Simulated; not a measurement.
Nudged elastic band run: GeH$_{2}$OS

input.yaml

```yaml
crystal:
  periodic: [false, false, false]
  atoms:
    - { symbol: O, position_ang: [-1.359343, -1.01068, 0.404261] }
    - { symbol: Ge, position_ang: [-0.914876, 0.629737, -0.163857] }
    - { symbol: S, position_ang: [1.361438, 0.345442, -0.206728] }
    - { symbol: H, position_ang: [-0.643101, -1.640938, 0.569956] }
    - { symbol: H, position_ang: [1.605883, 1.602839, -0.645032] }
basis:
  gaussian: { orbitals: def2-SVP }
hamiltonian:
  xc: b3lyp
neb:
  order_check: false
  images: 9
  f_tol: 0.03
  max_iterations: 60
  initial_path: linear
  final_atoms:
    - { symbol: O, position_ang: [-2.21262788, -0.24756419, 0.20395235] }
    - { symbol: Ge, position_ang: [-0.57689171, -0.32533246, 0.12853161] }
    - { symbol: S, position_ang: [0.69505489, 1.36923943, -0.52264411] }
    - { symbol: H, position_ang: [0.2986568, -1.54747889, 0.48756925] }
    - { symbol: H, position_ang: [1.8458089, 0.67753611, -0.3388091] }
```

Launched with:

```bash
$ dft run input.yaml --threads 1 --pin off --max-ram 2048MiB --backend cpu --events-out ev --progress --plain --runs-dir out
```

Output, in part (warnings, iteration lines, the closing report on the highest movable image, with atoms numbered from 0):

```
NEB end point (image 0): max|allowed force component| = 1.590e-2 eV/Å (the criterion of neb.relax_end_points is 1.000e-2)
NEB end point (image 10): max|allowed force component| = 1.310e-2 eV/Å (the criterion of neb.relax_end_points is 1.000e-2)
NEB iter   1: max|band force component| = 6.952e1 eV/Å  barrier→ = 26.7043 eV  barrier← = 24.9847 eV  Δτ_max = 0.1993 Å  (304 SCF iters)
NEB iter   2: max|band force component| = 1.122e1 eV/Å  barrier→ = 11.2520 eV  barrier← = 9.5324 eV  Δτ_max = 0.1955 Å  (312 SCF iters)
NEB iter   3: max|band force component| = 8.078e0 eV/Å  barrier→ = 7.9429 eV  barrier← = 6.2232 eV  Δτ_max = 0.1952 Å  (302 SCF iters)
NEB iter   4: max|band force component| = 6.538e0 eV/Å  barrier→ = 6.0690 eV  barrier← = 4.3494 eV  Δτ_max = 0.2000 Å  (298 SCF iters)
NEB iter   5: max|band force component| = 6.068e0 eV/Å  barrier→ = 5.4170 eV  barrier← = 3.6973 eV  Δτ_max = 0.1928 Å  (297 SCF iters)
NEB iter   6: max|band force component| = 2.192e0 eV/Å  barrier→ = 5.3119 eV  barrier← = 3.5922 eV  Δτ_max = 0.2000 Å  (294 SCF iters)
NEB iter   7: max|band force component| = 1.732e0 eV/Å  barrier→ = 5.2901 eV  barrier← = 3.5705 eV  Δτ_max = 0.2000 Å  (301 SCF iters)
NEB iter   8: max|band force component| = 1.815e0 eV/Å  barrier→ = 5.1547 eV  barrier← = 3.4351 eV  Δτ_max = 0.1011 Å  (292 SCF iters)
NEB iter   9: max|band force component| = 1.648e0 eV/Å  barrier→ = 4.9614 eV  barrier← = 3.2417 eV  Δτ_max = 0.1028 Å  (277 SCF iters)
NEB iter  10: max|band force component| = 1.328e0 eV/Å  barrier→ = 4.7554 eV  barrier← = 3.0357 eV  Δτ_max = 0.1022 Å  (276 SCF iters)
NEB iter  11: max|band force component| = 1.067e0 eV/Å  barrier→ = 4.4904 eV  barrier← = 2.7707 eV  Δτ_max = 0.1019 Å  (270 SCF iters)
NEB iter  12: max|band force component| = 8.576e-1 eV/Å  barrier→ = 4.2318 eV  barrier← = 2.5122 eV  Δτ_max = 0.1031 Å  (268 SCF iters)
NEB iter  13: max|band force component| = 9.627e-1 eV/Å  barrier→ = 3.8237 eV  barrier← = 2.1040 eV  Δτ_max = 0.1007 Å  (262 SCF iters)
NEB iter  14: max|band force component| = 1.372e0 eV/Å  barrier→ = 3.3400 eV  barrier← = 1.6204 eV  Δτ_max = 0.1001 Å  (255 SCF iters)
NEB iter  15: max|band force component| = 1.640e0 eV/Å  barrier→ = 3.3741 eV  barrier← = 1.6544 eV  Δτ_max = 0.1989 Å  (255 SCF iters)
NEB iter  16: max|band force component| = 1.542e0 eV/Å  barrier→ = 3.6552 eV  barrier← = 1.9356 eV  Δτ_max = 0.2000 Å  (272 SCF iters)
NEB iter  17: max|band force component| = 4.556e0 eV/Å  barrier→ = 3.7255 eV  barrier← = 2.0058 eV  Δτ_max = 0.0992 Å  (272 SCF iters)
NEB iter  18: max|band force component| = 2.169e0 eV/Å  barrier→ = 3.3734 eV  barrier← = 1.6537 eV  Δτ_max = 0.1981 Å  (262 SCF iters)
NEB iter  19: max|band force component| = 1.587e0 eV/Å  barrier→ = 3.3508 eV  barrier← = 1.6312 eV  Δτ_max = 0.1996 Å  (279 SCF iters)
NEB iter  20: max|band force component| = 2.877e0 eV/Å  barrier→ = 3.5848 eV  barrier← = 1.8652 eV  Δτ_max = 0.1001 Å  (283 SCF iters)
NEB iter  21: max|band force component| = 1.709e0 eV/Å  barrier→ = 3.6003 eV  barrier← = 1.8806 eV  Δτ_max = 0.0998 Å  (262 SCF iters)
NEB iter  22: max|band force component| = 8.275e-1 eV/Å  barrier→ = 3.5997 eV  barrier← = 1.8801 eV  Δτ_max = 0.2000 Å  (255 SCF iters)
NEB iter  23: max|band force component| = 1.253e0 eV/Å  barrier→ = 3.0471 eV  barrier← = 1.3274 eV  Δτ_max = 0.1004 Å  (277 SCF iters)
NEB iter  24: max|band force component| = 7.676e-1 eV/Å  barrier→ = 2.6094 eV  barrier← = 0.8897 eV  Δτ_max = 0.1009 Å  (260 SCF iters)
NEB iter  25: max|band force component| = 6.912e-1 eV/Å  barrier→ = 2.8520 eV  barrier← = 1.1323 eV  Δτ_max = 0.0999 Å  (251 SCF iters)
NEB iter  26: max|band force component| = 1.088e0 eV/Å  barrier→ = 3.1042 eV  barrier← = 1.3846 eV  Δτ_max = 0.0500 Å  (248 SCF iters)
NEB iter  27: max|band force component| = 5.830e-1 eV/Å  barrier→ = 3.1782 eV  barrier← = 1.4585 eV  Δτ_max = 0.0504 Å  (235 SCF iters)
NEB iter  28: max|band force component| = 1.536e0 eV/Å  barrier→ = 3.2639 eV  barrier← = 1.5442 eV  CI = image 6  Δτ_max = 0.0995 Å  (234 SCF iters)
NEB iter  29: max|band force component| = 1.192e0 eV/Å  barrier→ = 3.5652 eV  barrier← = 1.8455 eV  CI = image 6  Δτ_max = 0.1004 Å  (253 SCF iters)
NEB iter  30: max|band force component| = 7.834e-1 eV/Å  barrier→ = 3.6244 eV  barrier← = 1.9047 eV  CI = image 6  Δτ_max = 0.1028 Å  (248 SCF iters)
NEB iter  31: max|band force component| = 6.220e-1 eV/Å  barrier→ = 3.6247 eV  barrier← = 1.9050 eV  CI = image 6  Δτ_max = 0.1987 Å  (250 SCF iters)
NEB iter  32: max|band force component| = 7.182e-1 eV/Å  barrier→ = 3.5996 eV  barrier← = 1.8799 eV  CI = image 6  Δτ_max = 0.0992 Å  (254 SCF iters)
NEB iter  33: max|band force component| = 2.792e-1 eV/Å  barrier→ = 3.5967 eV  barrier← = 1.8771 eV  CI = image 6  Δτ_max = 0.1416 Å  (240 SCF iters)
NEB iter  34: max|band force component| = 2.122e-1 eV/Å  barrier→ = 3.5957 eV  barrier← = 1.8760 eV  CI = image 6  Δτ_max = 0.0272 Å  (234 SCF iters)
NEB iter  35: max|band force component| = 1.246e-1 eV/Å  barrier→ = 3.5953 eV  barrier← = 1.8757 eV  CI = image 6  Δτ_max = 0.0390 Å  (224 SCF iters)
NEB iter  36: max|band force component| = 1.287e-1 eV/Å  barrier→ = 3.5952 eV  barrier← = 1.8755 eV  CI = image 6  Δτ_max = 0.0195 Å  (207 SCF iters)
NEB iter  37: max|band force component| = 5.802e-2 eV/Å  barrier→ = 3.5951 eV  barrier← = 1.8754 eV  CI = image 6  Δτ_max = 0.0220 Å  (215 SCF iters)
NEB iter  38: max|band force component| = 4.164e-2 eV/Å  barrier→ = 3.5949 eV  barrier← = 1.8752 eV  CI = image 6  Δτ_max = 0.0314 Å  (215 SCF iters)
NEB iter  39: max|band force component| = 1.715e-1 eV/Å  barrier→ = 3.5946 eV  barrier← = 1.8749 eV  CI = image 6  Δτ_max = 0.0160 Å  (225 SCF iters)
NEB iter  40: max|band force component| = 4.385e-2 eV/Å  barrier→ = 3.5943 eV  barrier← = 1.8746 eV  CI = image 6  Δτ_max = 0.0257 Å  (225 SCF iters)
NEB iter  41: max|band force component| = 5.511e-2 eV/Å  barrier→ = 3.5939 eV  barrier← = 1.8742 eV  CI = image 6  Δτ_max = 0.0128 Å  (220 SCF iters)
NEB iter  42: max|band force component| = 2.327e-2 eV/Å  barrier→ = 3.5935 eV  barrier← = 1.8738 eV  CI = image 6  Δτ_max = 0.0000 Å  (465 SCF iters)
Total energy: -69420.50517749 eV, -2551.1565103642 hartree
Atom 0 at    -1.385720    -0.649800     0.362311 Å, force    -0.010130     0.001226    -0.000515 eV/Å
Atom 1 at     0.283211    -0.656193     0.028600 Å, force     0.006914    -0.004652    -0.023534 eV/Å
Atom 2 at     1.332640     1.248059    -0.608390 Å, force     0.000482     0.000230     0.006642 eV/Å
Atom 3 at    -0.320229    -1.913538     0.768421 Å, force     0.002927     0.002315     0.014609 eV/Å
Atom 4 at     0.140099     1.897873    -0.592342 Å, force    -0.000193     0.000881     0.002799 eV/Å
Dipole moment:     0.393747    -0.038092    -0.058551 e Å
```

It converged. The profile has 4 maxima (images 1, 4, 6, 9) with wells between them (images 3, 5, 7): this band takes more than one step, which may be the mechanism or a detour left from its start path. Neighbouring images differ by up to 3.4 eV, so the band resolves the path poorly. The order of the stationary point at the top wasn't checked. The orbitals stay closed-shell, which can raise the energy where a bond breaks towards radicals; this wasn't checked here.

Final band (atoms are numbered from 1 in the order of the input):

```
image  path coordinate (Å)  energy (eV)  O1–H4 (Å)  Ge2–H4 (Å)
    0                 0.00         0.00       0.97        2.40
    1                 1.01         0.24       0.97        2.33
    2                 2.02         0.17       0.97        2.40
    3                 3.03         0.11       0.97        2.45
    4                 4.04         0.17       0.96        2.47
    5                 5.04         0.17       0.97        2.16
    6                 6.05         3.59       1.70        1.58
    7                 6.97         1.84       2.63        1.53
    8                 7.89         1.88       2.82        1.54
    9                 8.81         1.91       2.81        1.55
   10                 9.72         1.72       2.84        1.55
```

The run took 13 min on 1 thread of Arm Neoverse V2, on a shared host, peak memory 0.15 GiB.
